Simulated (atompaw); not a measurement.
# Before and after: PAW (atompaw) potential for polonium (Po)

atompaw 4.2.0.5 input, output lines left out:

```
Po 84
GGA-PBE scalarrelativistic loggrid 2001 logderivrange -4 5 226
6 6 5 4 0 0
6 1 4
0 0 0
c
c
c
c
c
v
c
c
c
c
v
c
c
v
c
2
2.50 2.25 2.00 1.75
y
1.85
n
y
1.5
n
y
-2.05
n
custom rrkj gramschmidtortho gaussian
bessel
2.50
1.65
2.50
2.50
1.15
1.15
```

Change: waves 6s (bound); 6s channel at 1.85 Ry; 6p (bound); 6p channel at 1.5 Ry; 5d (bound); 5d channel at -2.05 Ry; augmentation gaussian compensation charge, radius 2.25 bohr; PAW radius 2.50 bohr; waves and projectors: bloechl.

Cutoffs: the cutoffs (Ry, on a coarse ladder) from which the occupation-weighted sum of valence levels, in a spherical-Bessel basis at the reference potential, stays within 10 and 1 mRy of its value at 400 Ry; they do not see the model core or the augmentation charge, which bear on the density cutoff.

Problem. What does the change do?

Solution. The potential gets softer (90 Ry and 160 Ry → 40 Ry and 50 Ry); the range in which the p phases agree narrows (upper end 4.7 → 0.6); the range in which the d phases agree narrows (upper end at the end of the scan → 1.1); neither file shows a bound ghost.

```tsv
quantity	base	changed
cutoff, loose	90 Ry	40 Ry
cutoff, tight	160 Ry	50 Ry
loose cutoff by channel (10 mRy a level)	s 6 Ry, p 6 Ry, d 70 Ry	s 8 Ry, p 6 Ry, d 30 Ry
bound ghosts	none	none
s: phases at 2.51 bohr within 0.05 rad from the reference energy up to (Ry; the scan ends near 5)	3.4	3.8
p: phases at 2.51 bohr within 0.05 rad from the reference energy up to (Ry; the scan ends near 5)	4.7	0.6
d: phases at 2.51 bohr within 0.05 rad from the reference energy up to (Ry; the scan ends near 5)	to the end of the scan	1.1
lowest overlap eigenvalue by channel	s 0.23, p 0.51, d 0.85	s 0.38, p 0.03, d 0.80
```

 The cutoffs see the waves, projectors and local potential, not the compensation charge or the core.

Run times: two timed runs behind this took 7 s of wall time each, on one thread (processor not recorded).
